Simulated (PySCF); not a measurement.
Positional isomers: styrene silyl+vinyl. Isolated molecules, 0 K electronic values unless said otherwise. One relaxed conformer stands for each flexible species; it need not be the lowest. Strings in code marks are SMILES.

The S1–T1 gap (TDA) from two functionals at the same geometries (B3LYP-D3(BJ)/def2-SVP), both in PySCF: PBE-D3(BJ)/def2-TZVP and B3LYP-D3(BJ)/def2-TZVP. B3LYP has the VWN-RPA correlation part, as in Gaussian. Excitations are Tamm–Dancoff values on a coarser integration grid. The basis has no diffuse functions, so Rydberg states are missing or too high.

| species | PBE-D3(BJ)/def2-TZVP (eV) | B3LYP-D3(BJ)/def2-TZVP (eV) |
|---|---|---|
| `C=CC(=C)c1cccc([SiH3])c1` (C–C–C–C torsion 171°, C–C–C–C torsion 126°) | 1.12 | 1.69 |
| `[SiH3]c1c(C(C=C)=C)cccc1` (C–C–C–C torsion -176°, C–C–C–C torsion -110°) | 1.18 | 1.75 |
| `C(=C/C=C)/c1ccc([SiH3])cc1` (C–C–C–C torsion 175°, C–C–C–C torsion 148°) | 1.49 | 1.74 |
| `C=C/C=C/c1cccc([SiH3])c1` (C–C–C–C torsion -180°, C–C–C–C torsion 1°) | 1.43 | 1.79 |

Over these rows, drawn at random from the members with no instability flagged (it was tested for open shells, ions and some series alone), PBE minus B3LYP-D3(BJ): mean -0.44 eV, from -0.56 eV to -0.25 eV.
